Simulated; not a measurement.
```yaml
crystal:
  periodic: [false, false, false]
  atoms:
    - {symbol: Nb, position_ang: [-0.128554, 0.394915, 0.244387]}
    - {symbol: O, position_ang: [0.618256, 0.958755, 2.022724]}
    - {symbol: C, position_ang: [0.642293, 0.720590, 3.410659]}
    - {symbol: C, position_ang: [-0.112486, -0.424155, 3.867628]}
    - {symbol: H, position_ang: [1.921937, 0.609281, 3.431344]}
    - {symbol: H, position_ang: [0.391526, 1.690419, 3.936571]}
    - {symbol: H, position_ang: [0.048691, -0.401436, 4.981238]}
    - {symbol: H, position_ang: [-1.296369, -0.342686, 3.636147]}
    - {symbol: H, position_ang: [0.099838, -1.404010, 3.479094]}
    - {symbol: O, position_ang: [-0.430600, -0.330667, -1.727376]}
    - {symbol: C, position_ang: [-0.010434, -1.253845, -2.626878]}
    - {symbol: C, position_ang: [0.418998, -0.987458, -3.903802]}
    - {symbol: H, position_ang: [0.778015, -2.102020, -1.864957]}
    - {symbol: H, position_ang: [-0.892614, -2.005967, -2.648791]}
    - {symbol: H, position_ang: [0.830585, -1.691829, -4.471898]}
    - {symbol: H, position_ang: [-0.218214, -0.237885, -4.281318]}
    - {symbol: H, position_ang: [1.298144, -0.282435, -3.589452]}
    - {symbol: O, position_ang: [1.199641, -0.957015, 0.276942]}
    - {symbol: C, position_ang: [2.619204, -1.149383, 1.112184]}
    - {symbol: C, position_ang: [3.528959, -0.446507, 0.960831]}
    - {symbol: H, position_ang: [2.089331, -1.468195, 2.081903]}
    - {symbol: H, position_ang: [2.885450, -2.390142, 0.646741]}
    - {symbol: H, position_ang: [4.398486, -0.350406, 1.534732]}
    - {symbol: H, position_ang: [3.851378, -0.083230, -0.230131]}
    - {symbol: H, position_ang: [3.264000, 0.680256, 1.324921]}
    - {symbol: O, position_ang: [0.378844, 2.025050, -0.588699]}
    - {symbol: C, position_ang: [0.130670, 2.676557, -2.024417]}
    - {symbol: C, position_ang: [-1.333506, 3.488662, -1.817607]}
    - {symbol: H, position_ang: [0.875072, 3.389379, -1.977363]}
    - {symbol: H, position_ang: [0.039708, 2.001437, -2.642204]}
    - {symbol: H, position_ang: [-1.516414, 3.825306, -2.626709]}
    - {symbol: H, position_ang: [-2.241635, 2.809385, -1.615770]}
    - {symbol: H, position_ang: [-1.368241, 4.248261, -1.054055]}
    - {symbol: O, position_ang: [-1.775845, -0.019749, 0.512062]}
    - {symbol: C, position_ang: [-2.924737, -0.651555, 0.117044]}
    - {symbol: C, position_ang: [-2.916865, -2.190915, 0.530258]}
    - {symbol: H, position_ang: [-3.939900, -0.320093, 0.449323]}
    - {symbol: H, position_ang: [-2.831879, -0.675199, -1.189787]}
    - {symbol: H, position_ang: [-3.736901, -2.834641, -0.011493]}
    - {symbol: H, position_ang: [-2.015279, -2.767569, 0.020740]}
    - {symbol: H, position_ang: [-2.792649, -2.371242, 1.492643]}
basis:
  gaussian: {orbitals: def2-TZVP, fitting: {mean_field: def2-universal-jkfit}, final_grid: {core_spheres: 20, valence_spheres: 16, degree: 47}}
hamiltonian: {xc: {name: r2SCAN50}, dispersion: d3bjatm}
output: {forces: true}
```

```sh
$ dft run in.yaml --threads 2 --pin off --events-out ev --progress --plain --max-ram 32768MiB --backend cuda --devices 0, --max-vram 18GiB
```

Output, abridged:

```
Functional definition: r2SCAN50
1840 factors; integrals over basis functions are off by at most 9.3e-1 eV
mean field evaluation 1: about -22517.2800 eV, gradient 1.2e2 eV
mean field evaluation 2: about -22481.1762 eV, gradient 1.9e2 eV
mean field evaluation 4: about -22545.0061 eV, gradient 8.4e0 eV
mean field evaluation 8: about -22545.1556 eV, gradient 3.7e-1 eV
mean field evaluation 16: about -22545.1560 eV, gradient 3.4e-4 eV
mean field -22545.15597222 eV, -828.5192003234 hartree, gradient 5.6e-5 eV, S^2 0.000000; 0 other end points of the search recorded, 0 dependent functions left out
reference -22545.15598763 eV, -828.5192008898 hartree; 69, 69 occupied and 586, 586 virtual orbitals, 1840 factors
Total energy: -22545.64252745 eV, -828.5370808985 hartree
Atom 0 force     8.640787     1.465698    -2.288724 eV/Å
Atom 1 force    -2.570928    -0.318690    -1.387225 eV/Å
Atom 2 force     5.041429     2.220554    -2.760950 eV/Å
Atom 3 force    -3.494948    -0.499528     1.886932 eV/Å
Atom 4 force    -3.637530    -0.089082     1.432118 eV/Å
Atom 5 force     0.212067    -1.412038    -0.456235 eV/Å
Atom 6 force    -0.614427    -0.560371    -1.117467 eV/Å
Atom 7 force     2.878649     0.310096     0.750494 eV/Å
Atom 8 force     0.749374    -0.022965    -0.203031 eV/Å
Atom 9 force     0.472167     2.057119     0.809283 eV/Å
Atom 10 force    -2.735673    -7.964553     8.379322 eV/Å
Atom 11 force     3.539772     7.150488     1.270231 eV/Å
Atom 12 force    -1.488197     2.519766    -2.692893 eV/Å
Atom 13 force     1.022786     0.821878    -0.420483 eV/Å
Atom 14 force     0.812320    -2.902858    -2.239790 eV/Å
Atom 15 force    -1.036203     0.138482    -1.492015 eV/Å
Atom 16 force    -0.733403    -0.987756    -1.350129 eV/Å
Atom 17 force     2.386158     0.516938     1.122487 eV/Å
Atom 18 force   -21.037066   -20.804847     1.585101 eV/Å
Atom 19 force    16.468000    21.078350    -6.258419 eV/Å
Atom 20 force     1.618030     1.252897    -1.238425 eV/Å
Atom 21 force    -0.946806     3.536309     1.227442 eV/Å
Atom 22 force     1.315390    -1.527534     0.736380 eV/Å
Atom 23 force    -0.839716    -1.805775     3.401364 eV/Å
Atom 24 force    -0.167210    -1.886663    -0.798818 eV/Å
Atom 25 force    -0.927768     0.085172    -2.441407 eV/Å
Atom 26 force    -3.968192     6.162271    12.148809 eV/Å
Atom 27 force     2.800864    -6.989901     9.037883 eV/Å
Atom 28 force     1.508442     0.985339    -0.936818 eV/Å
Atom 29 force    -0.336391    -6.694473    -6.304688 eV/Å
Atom 30 force    -2.346083     4.921746   -10.489436 eV/Å
Atom 31 force     1.980318     0.549450    -0.094864 eV/Å
Atom 32 force     0.676201    -0.059029     0.086733 eV/Å
Atom 33 force    -5.861014    -0.822336     1.738602 eV/Å
Atom 34 force    -0.822396    -3.837243    -4.210425 eV/Å
Atom 35 force     1.025283    -0.874743    -7.603951 eV/Å
Atom 36 force     1.588312     0.907025    -0.179366 eV/Å
Atom 37 force    -0.669475     0.333974     4.169501 eV/Å
Atom 38 force     1.034925     1.902527     1.679078 eV/Å
Atom 39 force    -1.404137     1.765536     1.077802 eV/Å
Atom 40 force    -0.133710    -0.621232     4.425993 eV/Å
Dipole moment:    -0.122816     0.143416     0.276238 e Å
```

Hardware: 2 threads of AMD EPYC 7R13 on a shared host and a share (18 GiB) of an NVIDIA H100 80GB HBM3. Wall time 19 s, peak host memory 1.2 GiB.

In the def2 sets Nb takes a core potential; there is no spin–orbit coupling.
